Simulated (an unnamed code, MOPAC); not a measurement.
Molecule: Cu₂, charge 0, multiplicity 1. SMILES: [Cu][Cu]
Structure (B3LYP-D3(BJ)/def2-TZVP (unnamed code) minimum search):
```xyz
2

Cu     0.0000     0.0000    -1.1457
Cu     0.0000     0.0000     1.1457
```
Charge 0, spin multiplicity 1.

Unscaled harmonic wavenumbers (cm⁻¹) in rising order, each level at its own minimum reached from this structure; the order of modes can differ between levels, and a negative number is imaginary. B3LYP-D3(BJ)/def2-TZVP (unnamed code): 243.

PM7 (MOPAC): 516. Zero-point energy 0.7 against 0.3 kcal/mol.

HF/3-21G (unnamed code): 409. Zero-point energy 0.6 against 0.3 kcal/mol.
